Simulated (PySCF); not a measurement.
CH5FO2SSi, SMILES O[Si](F)(O)SC. Atoms are numbered in the order given.

```xyz
11

C     -2.3498    -0.2873    -0.1576
S     -1.0182     0.7913    -0.8389
Si     0.6340    -0.0830     0.1500
O      0.9685    -1.5659    -0.4723
O      1.9716     0.8698     0.0358
F      0.2500    -0.2699     1.7223
H     -2.3525    -0.2526     0.9395
H     -2.2208    -1.3217    -0.5029
H     -3.2990     0.1087    -0.5412
H      1.6891    -2.0625    -0.0646
H      1.9261     1.7500     0.4279
```

Geometry: B3LYP-D3(BJ)/def2-SVP. Other conformers were not sampled.

Calculation: r2SCAN/def2-TZVP (PySCF).

ESP charges are fitted to the potential on shells at 1.4 to 2.0 van der Waals radii. Atomic charges (e):

```csv
atom,Löwdin,ESP fit,meta-Löwdin,IAO
C1,-0.49,-0.48,-0.39,-0.50
S2,0.38,-0.18,-0.20,-0.20
Si3,-0.39,0.68,___,1.58
O4,-0.10,-0.60,___,-0.80
O5,-0.10,-0.58,___,-0.80
F6,-0.01,-0.28,-0.51,-0.54
H7,0.11,0.17,___,0.17
H8,0.11,0.19,___,0.17
H9,0.11,0.22,___,0.17
H10,0.19,0.45,0.36,0.38
H11,0.19,0.41,0.37,0.38
```

Problem. Some entries are withheld; supply them. (Estimate from the structure and the level; the computed values follow.)

Solution. 
- Si3, meta-Löwdin: 1.46
- O4, meta-Löwdin: -0.75
- O5, meta-Löwdin: -0.75
- H7, meta-Löwdin: 0.14
- H8, meta-Löwdin: 0.14
- H9, meta-Löwdin: 0.14

Computed Mayer and Wiberg (Löwdin basis) orders of the bonds:
| bond | Mayer | Wiberg |
|---|---|---|
| C1–S2 | 0.98 | 1.43 |
| S2–Si3 | 1.21 | 1.54 |
| Si3–O4 | 1.24 | 1.69 |
| Si3–O5 | 1.21 | 1.69 |
| Si3–F6 | 1.06 | 1.64 |
| C1–H7 | 0.96 | 0.94 |
| C1–H8 | 0.96 | 0.94 |
| C1–H9 | 0.96 | 0.94 |
| O4–H10 | 0.87 | 1.01 |
| O5–H11 | 0.87 | 1.01 |
